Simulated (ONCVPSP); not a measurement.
**Configuration tests for mendelevium (Md) (ONCV)**

* Element: mendelevium
* Generator: ONCVPSP 4.0.1
* Type: optimised norm-conserving Vanderbilt (ONCV)
* Functional: PBE
* Relativity: scalar-relativistic
* Frozen core: [Xe] 4f14 5d10
* Valence charge: 23
* Reference configuration: 5f12 6s2 6p6 6d1 7s2
* Partial waves: 6s+7s: rc 1.85 bohr, ncon 3, nbas 6, qcut 5.2 1/bohr, 2 projectors; 6p: rc 1.50 bohr, ncon 4, nbas 9, qcut 5.6 1/bohr, 3 projectors, debl 0.8 Ha; 6d: rc 4.00 bohr, ncon 4, nbas 9, qcut 4.1 1/bohr, 3 projectors, debl 1.4 Ha; 5f: rc 1.40 bohr, ncon 4, nbas 8, qcut 13.6 1/bohr, 2 projectors, debl 2.2 Ha
* Local potential: polynomial inside 1.25 bohr (lpopt 5, dvloc0 2 Ha)
* Core correction: none

In the p channel the program set the typed energies aside and used -1.056, 0.250, 1.050 Ha.

Energies are relative to the spin-unpolarised reference configuration 5f12 6s2 6p6 6d1 7s2; without spin polarisation the order of configurations can differ from experiment. Not all tests gave a result: 1 of 4 tests not solved or not reliable.

| valence configuration | charge | ΔE all-electron (eV) | error AE − PS (meV) |
| --- | --- | --- | --- |
| 5f13 6s2 6p6 6d0 7s2 | 0 | -7.051 | -133 |
| 5f13 6s2 6p6 6d0 7s1 | +1 | -0.242 | -125 |
| 5f13 6s2 6p6 6d1 7s1 | 0 | -3.349 | -82 |

Levels in the configuration 5f13 6s2 6p6 6d1 7s1:

```csv
level,all-electron (eV),pseudo (eV)
5f,-5.674,-5.581
6s,-62.276,-61.984
6p,-25.554,-25.476
6d,-0.682,-0.694
7s,-4.386,-4.340
```

Note: ghosts flagged at negative energy: p at -1297.6 eV; GHOST(+) flagged for s at 2.32 eV, d at 87.7 eV. A true bound ghost makes a file unfit for plane-wave use.

The ONCVPSP run behind this took 7 s of wall time on one thread (processor not recorded).
